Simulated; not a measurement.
Harmonic frequencies (cm⁻¹) at PBE0-D4/def2-TZVP from the program: 254, 382, 642, 785, 977, 1104, 1226, 1500, 1728, 2335, 3085, 3206.

(1) Which molecule is it?
A. `C#CB(O)F`
B. `[AlH2][BH]Cl`
C. `C=NC#N`
D. `BOB`

Answers

(1) C.

Wall-clock times of runs on species here: PBE0-D4/def2-TZVP vibrational analysis (4 runs), 24 to 73 s each. They ran on 2 to 4 threads of various Arm Neoverse and Intel Xeon processors. Shared hosts; development build.
